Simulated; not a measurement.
A set of 12 reactions (substitution), with CCSD(T)/CBS values in kJ/mol:

```tsv
reaction	ΔE
`C[CH](F)[AlH2]` + H₂Te → `CC(F)[TeH]` + `[AlH3]`	10.1
`[CH3][SbH][CH2]O` + `O[SiH2]F` → `OCO[SiH2]F` + `[CH3][SbH2]`	22.7
`C=NBC[SiH3]` + `[SH][GaH2]` → `[SiH3]C[S][GaH2]` + `BN=C`	66.4
`CBC=S` + `C[SiH](O)Cl` → `C[SiH](Cl)OC=S` + `BC`	58.8
`CC(C)(C)S` + HBr → `CC(C)(C)Br` + H₂S	-9.2
`C[O][Zr]([F])([F])[Br]` + `BC(=O)O` → `BC(=O)OC` + `[OH][Zr]([F])([F])[Br]`	-0.4
`[SiH3]C[CH2][GeH3]` + `BO` → `BO[CH2][GeH3]` + `C[SiH3]`	48.7
`ClC(=[Se])CBr` + H–F → `FC(Cl)=[Se]` + `CBr`	50.8
`C[SiH2]/N=C/F` + `C[SiH2][NH][AlH2]` → `C[SiH2][N](C)[AlH2]` + `F/C=N/[SiH3]`	95.7
`CNC(C)C` + `[NH2][SnH2][F]` → `C[NH][SnH2][F]` + `CCNC`	50.4
`C=C[Se][GeH3]` + `N[SiH2]S` → `C=CS[SiH2]N` + `[GeH3][SeH]`	-1.5
`CCCCCCCCO` + `COC(=O)O` → `CCCOC(=O)OC` + `CCCCCO`	30.6
```

Calculated with an electronic-structure code (gas phase, PBE0-D4/def2-TZVP geometries, no zero-point term in ΔE). CBS: MP2 limit from def2 TZ/QZ plus the TZ coupled-cluster correction, frozen cores. This one scheme is used for every species. Double bonds are as drawn, so ΔE can hold a change between cis and trans. DFT in def2-TZVPP. B3LYP here is the variant with VWN-RPA as its local correlation; programs differ in this. def2 core potentials past Kr. For Br, Ga, Ge, Sb, Se, Sn, Te, Zr outer-core shells are correlated without core-valence functions, which leaves a few kJ/mol of doubt a bond. Scalar relativity is left out up to krypton. Each species was taken in one conformer, which may not be the lowest.

Give the mean, mean absolute and largest difference (level minus CCSD(T)/CBS, kJ/mol) for: PBE-D4, PBE0-D4, B3LYP-D4, ωB97M-V, PBE, B3LYP, HF/def2-TZVPP, MP2/def2-TZVPP, CCSD(T)/def2-TZVPP, MP2/def2-QZVPP, SCS-MP2/def2-QZVPP, HF/CBS(def2), MP2/CBS(def2), CCSD/CBS(def2). (Estimate.)

Computed: 
```csv
level,mean,mean absolute,largest
PBE-D4,-4.0,5.8,-24.8
PBE0-D4,-2.6,5.0,-18.5
B3LYP-D4,-5.9,7.2,-20.7
ωB97M-V,-3.3,5.6,-23.5
PBE,-4.8,7.0,-34.1
B3LYP,-7.0,10.1,-35.9
HF/def2-TZVPP,-9.2,13.1,-33.0
MP2/def2-TZVPP,2.1,2.8,8.0
CCSD(T)/def2-TZVPP,-1.2,2.9,-8.7
MP2/def2-QZVPP,2.8,3.5,11.3
SCS-MP2/def2-QZVPP,-0.6,1.6,-6.0
HF/CBS(def2),-9.3,13.2,-33.5
MP2/CBS(def2),3.3,4.2,13.9
CCSD/CBS(def2),-0.3,1.5,-3.1
```

The largest T1 diagnostic in the set is 0.019, for `BC(=O)O` (customary mark 0.02).

CCSD(T)/CBS is a level of theory with its own doubt, and the functionals carry their triple-zeta basis error, so these figures describe this set and don't rank the functionals.

Wall-clock times of runs on species here (2 to 27 atoms): PBE-D4/def2-TZVPP single point (48 runs), 0.2 to 12 s each on 2 to 5 threads, plus one NVIDIA H100 GPU for 5 of the runs; B97M-V/def2-TZVPP single point (39 runs), 0.45 to 25 s each on 2 to 5 threads, plus one NVIDIA H100 GPU for 4 of the runs; MP2/def2-QZVPP single point (39 runs), 4.5 to 52 s each on 2 to 5 threads, plus one NVIDIA H100 GPU for 8 of the runs; PBE0-D4/def2-TZVP vibrational analysis (35 runs), 1.2 s to 5.1 min each on 2 to 4 threads, plus one NVIDIA H100 GPU for 3 of the runs. They ran on various AMD EPYC, Arm Neoverse and Intel Xeon processors (where recorded). Some hosts and some GPUs were shared, and the program was a development build.
